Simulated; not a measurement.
Gas-phase electronic energies from the program, PBE0-D4/def2-TZVP geometries. CCSD(T)/CBS is the MP2 limit (def2-TZVPP, def2-QZVPP) plus CCSD(T) − MP2 in def2-TZVPP, frozen cores. One conformer a species, not always the lowest.

`COB(C)OC` + `N=C[SiH3]` → `C/N=C\[SiH3]` + `COB(C)O`  (substitution at a C–O bond)

```tsv
species	MP2/def2-TZVPP energy (Eh)
`COB(C)OC`	-294.56879
`N=C[SiH3]`	-384.66575
`C/N=C\[SiH3]`	-423.88085
`COB(C)O`	-255.36854
```

Q: Work out ΔE.

A: ΔE = (-423.88085) + (-255.36854) − (-294.56879) − (-384.66575) = -0.01485 Eh = -39.0 kJ/mol. CCSD(T)/CBS gives -34.8 kJ/mol.

Largest T1 diagnostic among the species: 0.012.

In def2-TZVPP, CCSD(T) changes the Hartree–Fock value by −12.2 kJ/mol (the triples alone add −2.1 kJ/mol) and MP2 changes it by −17.4 kJ/mol.

Wall times of runs on species here: PBE0-D4/def2-TZVP vibrational analysis (3 runs), 52 s to 3.1 min each. They ran on 2 to 4 threads of Arm Neoverse V1 or Arm Neoverse V2 (where recorded). Some shared hosts; development build.
